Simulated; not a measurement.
A set of 12 reactions (ligand exchange), with CCSD(T)/CBS values in kJ/mol:

| reaction | ΔE |
| --- | --- |
| `N[SiH2][Ga]([F])[SiH3]` + `C=CS` → `C=CS[SiH2]N` + `[F][GaH][SiH3]` | -60.3 |
| `OB(Cl)O[SiH3]` + `O=C/C=C\O` → `O[B-]1(Cl)OC=CC=[O+]1` + `O[SiH3]` | 7.7 |
| `F[BH][GeH2][F]` + H₂Se → `FB[SeH]` + `[F][GeH3]` | -92.9 |
| `[NH2][GaH][O][SiH2]O` + `[SiH3]P` → `O[SiH2]P[SiH3]` + `[NH2][GaH][OH]` | 104.8 |
| `B[CH]([GaH2])CO` + `[OH][Al]([OH])[F]` → `B[O][Al]([OH])[F]` + `OC[CH2][GaH2]` | -74.8 |
| `[SiH3][Ga]([Cl])[Cl]` + H–F → `[F][Ga]([Cl])[Cl]` + SiH₄ | -34.5 |
| `BC[SiH3]` + `[OH][Ga]([F])[F]` → `[F][Ga]([F])[O][SiH3]` + `BC` | -82.0 |
| `O[SiH](O)C#C[SiH3]` + HBr → `O[SiH](O)Br` + `C#C[SiH3]` | -66.1 |
| `NBO[SiH3]` + `NC(N)(F)F` → `NC(F)(F)N[SiH3]` + `NBO` | 43.9 |
| `O[SiH](F)[AlH2]` + `NC(O)=S` → `NC(=S)[O][AlH2]` + `O[SiH2]F` | -127.0 |
| `O[SiH](O)[O][AlH2]` + `N[SiH](F)F` → `O[SiH](O)N[SiH](F)F` + `[OH][AlH2]` | 60.9 |
| `C=CN([SiH3])[SiH2]Cl` + `CO[SiH](F)S` → `CO[SiH](F)S[SiH2]Cl` + `C=CN[SiH3]` | -13.8 |

Gas-phase electronic energies from the program, PBE0-D4/def2-TZVP geometries. CCSD(T)/CBS is the MP2 limit (def2-TZVPP, def2-QZVPP) plus CCSD(T) − MP2 in def2-TZVPP, frozen cores. This one scheme is used for every species. Functionals use def2-TZVPP. For Br, Ga, Ge, Se outer-core shells are correlated without core-valence functions, which leaves a few kJ/mol of doubt a bond. Scalar relativity is left out up to krypton. Each species was taken in one conformer, which may not be the lowest. Close contacts that the SMILES don't draw, and that count in the energies: O···Ga 2.13 Å in `B[CH]([GaH2])CO`; Ga···O 2.21 Å in `OC[CH2][GaH2]`.

(1) Give the mean, mean absolute and largest difference (level minus CCSD(T)/CBS, kJ/mol) for: PBE0-D4, ωB97X-V, ωB97M-V, PBE, r2SCAN, PBE0, HF/def2-TZVPP, MP2/def2-TZVPP, SCS-MP2/def2-TZVPP, CCSD(T)/def2-TZVPP, HF/def2-QZVPP, SCS-MP2/def2-QZVPP, HF/CBS(def2), CCSD/CBS(def2). (Estimate.)

The largest T1 diagnostic in the set is 0.018, for `O=C/C=C\O` (customary mark 0.02).

CCSD(T)/CBS is a level of theory with its own doubt, and the functionals carry their triple-zeta basis error, so these figures describe this set and don't rank the functionals.

Answers

(1) The program gave:
| level | mean | mean absolute | largest |
| --- | --- | --- | --- |
| PBE0-D4 | 1.2 | 6.4 | 19.2 |
| ωB97X-V | -1.3 | 3.2 | -13.7 |
| ωB97M-V | -1.4 | 2.4 | -9.1 |
| PBE | 3.3 | 10.4 | 25.6 |
| r2SCAN | -1.1 | 3.4 | -9.6 |
| PBE0 | 1.4 | 6.0 | 20.4 |
| HF/def2-TZVPP | -4.8 | 16.1 | -37.0 |
| MP2/def2-TZVPP | -2.6 | 4.4 | -12.0 |
| SCS-MP2/def2-TZVPP | -2.2 | 6.5 | -19.8 |
| CCSD(T)/def2-TZVPP | 0.4 | 2.5 | -10.4 |
| HF/def2-QZVPP | -5.1 | 17.2 | -38.0 |
| SCS-MP2/def2-QZVPP | -2.6 | 5.7 | -15.6 |
| HF/CBS(def2) | -5.1 | 17.3 | -38.2 |
| CCSD/CBS(def2) | -0.2 | 2.3 | -5.5 |

Wall times of runs on species here (2 to 14 atoms): PBE0-D4/def2-TZVPP single point (48 runs), 0.15 to 9.6 s each on 2 to 8 threads, plus one NVIDIA H100 GPU for 6 of the runs; wB97M-V/def2-TZVPP single point (48 runs), 0.55 to 24 s each on 2 to 8 threads, plus one NVIDIA H100 GPU for 6 of the runs; MP2/def2-QZVPP single point (35 runs), 4.3 to 61 s each on 2 to 8 threads, plus one NVIDIA H100 GPU for 6 of the runs; PBE0-D4/def2-TZVP vibrational analysis (37 runs), 1.2 s to 2.8 min each on 2 to 8 threads, plus one NVIDIA H100 GPU for 3 of the runs. They ran on various AMD EPYC, Arm Neoverse and Intel Xeon processors (where recorded). Some hosts and some GPUs were shared, so the times are rough. The program was a development build.
